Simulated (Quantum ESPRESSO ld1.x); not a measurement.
Results of a calculation; reference values are marked as such.
Cf24+, configuration [Xe] 4f14 5d6. Level of theory: scalar-relativistic Kohn-Sham, revPBE, spin-unpolarised, spherical densities, point nucleus (ld1.x of Quantum ESPRESSO 7.5).

Radial electron density D(r) = 4 pi r^2 rho(r):

r (bohr),D(r) (e/bohr)
0.000764,22.74
0.0009948,31.37
0.001295,42.67
0.001687,56.97
0.002196,74.27
0.00286,93.87
0.003754,114.6
0.004888,132.1
0.006365,142.9
0.008288,144.1
0.01079,136.2
0.01405,126.9
0.0183,129.4
0.02402,153.2
0.03127,185.2
0.04072,195.6
0.05303,172.8
0.06905,155.2
0.08991,177.1
0.1171,188.2
0.1537,142.3
0.2001,120.6
0.2605,139.8
0.3393,109.0
0.4418,57.18
0.5752,40.50
0.749,25.26
0.9832,6.743
1.28,0.6699
1.667,0.01902
2.171,0.0001072

D(r) has 4 maxima, at r = 0.00747, 0.0385, 0.109, 0.265 bohr, and minima at 0.0156, 0.0680, 0.191 bohr, inside which lie 1.82, 10.72, 30.21 electrons.

The calculation behind this needed 0.81 s on one thread of Intel Xeon at 2.6 GHz. The host was shared with other jobs.
